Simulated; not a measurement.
All-electron atom: Am86+ in [He] 2s2 2p5 (the NIST ground configuration).

Calculated with a radial shooting solver on a logarithmic mesh with Libxc functionals: scalar-relativistic Kohn-Sham, LDA (Slater exchange, VWN5 correlation), spin-polarised, spherical densities, finite nucleus; open shells are filled with parallel spins first (spin-orbit coupling, left out, can overturn this in heavy ions); Fermi nuclear charge, rms radius 5.9048 fm.

Energy parts (hartree):
| part | energy |
|---|---|
| total | -18446.8354 |
| kinetic | 23570.3361 |
| electron-nucleus | -42785.1442 |
| Hartree | 928.4481 |
| exchange-correlation | -160.4754 |

Orbitals (lengths in bohr, moments of r in powers of bohr):
| orbital | occ. | eigenvalue (hartree) | <r^2> | <1/r> | <r> |
|---|---|---|---|---|---|
| 1s up | 1 | -4961.275 | 0.0002386 | 130.0 | 0.01301 |
| 1s down | 1 | -4960.428 | 0.0002385 | 130.0 | 0.01300 |
| 2s up | 1 | -1202.678 | 0.003434 | 31.22 | 0.05373 |
| 2s down | 1 | -1201.463 | 0.003437 | 31.20 | 0.05375 |
| 2p up | 3 | -1049.678 | 0.003073 | 25.65 | 0.05015 |
| 2p down | 2 | -1048.315 | 0.003077 | 25.63 | 0.05018 |

The highest occupied level is 2p down at -28526 eV. The spin density at the nucleus is -475 e/bohr^3 (1s -1010, 2s 536). The electron density at the nucleus is 8.403e+06 e/bohr^3 (large components only). Summed over all electrons, <r^2> = 0.02272 bohr^2, which gives a Langevin (diamagnetic) susceptibility term of -0.018 x 10^-6 cm^3/mol. For comparison, the ionisation energy in NIST's Atomic Spectra Database is 27550 eV (theoretical). In exact Kohn-Sham theory the highest level is minus the ionisation energy; the functional's error, spin-orbit coupling or QED terms that a run lacks, the filling of open shells and the uncertainty of a tabulated value can all part the two.

Run time: the calculation behind this took 0.07 s of wall time on one thread (processor not recorded).
